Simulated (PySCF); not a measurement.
**From orbital energies to excitation energies**

C₈H₇N.
Atom-mapped SMILES: `[CH2:1]=[C:2]=[C:3]=[CH:4][n:5]1[cH:6][cH:7][cH:8][cH:9]1` (hydrogens: H10, H11 on C1; H12 on C4; H13 on C6; H14 on C7; H15 on C8; H16 on C9)

Level of theory: PySCF, TDDFT B3LYP/def2-SVPD, vertical, gas phase, core orbitals frozen in the response. Geometry: PBE0-D3(BJ)/def2-SVP, one conformer, isolated molecule. Torsions of this conformer, `[CH2:1]=[C:2]=[C:3]=[CH:4][n:5]1[cH:6][cH:7][cH:8][cH:9]1`: C3–C4–N5–C6 180°.

Orbital energies (eV): HOMO-3 -8.02, HOMO-2 -7.60, HOMO-1 -6.31, HOMO -6.04, LUMO -1.89, LUMO+1 -0.14, LUMO+2 0.53.

Computed singlets:

```json
{"state": "S1", "E (eV)": "3.74", "f": "0.0033"}
{"state": "S2", "E (eV)": "4.22", "f": "0.710"}
{"state": "S3", "E (eV)": "4.36", "f": "0.0001"}
{"state": "S4", "E (eV)": "4.73", "f": "0.0002"}
{"state": "S5", "E (eV)": "5.40", "f": "0.0003"}
{"state": "S6", "E (eV)": "5.69", "f": "0.025"}
```

Task: Which orbital pair leads each of S1, S2, S3, S4, S5 and S6, and how does its energy difference Δε compare with the excitation energy?

Result: 

| state | leading configuration | weight | Δε (eV) | E (eV) | E − Δε (eV) | f | other configurations |
| --- | --- | --- | --- | --- | --- | --- | --- |
| S1 | HOMO-1→LUMO | 0.93 | 4.42 | 3.74 | -0.68 | 0.0033 | – |
| S2 | HOMO→LUMO | 0.88 | 4.15 | 4.22 | +0.07 | 0.710 | – |
| S3 | HOMO-2→LUMO | 0.96 | 5.70 | 4.36 | -1.35 | 0.0001 | – |
| S4 | HOMO→LUMO+1 | 0.94 | 5.91 | 4.73 | -1.17 | 0.0002 | – |
| S5 | HOMO-1→LUMO+1 | 0.99 | 6.17 | 5.40 | -0.77 | 0.0003 | – |
| S6 | HOMO-3→LUMO | 0.70 | 6.12 | 5.69 | -0.44 | 0.025 | H→L+3 (26%) |

E − Δε runs from -1.35 to +0.07 eV. By orbital difference alone the order would be S2, S1, S3, S4, S6, S5.

Summed over the main configurations (up to three a state, each over 8%) of all 6 singlets, the electron leaves HOMO with weight 2.08, HOMO-1 with weight 1.92, HOMO-2 with weight 0.96 and HOMO-3 with weight 0.70.

The TDDFT B3LYP/def2-SVPD run behind this (16 atoms in its input) took 68 s of wall time on one thread (processor not recorded).
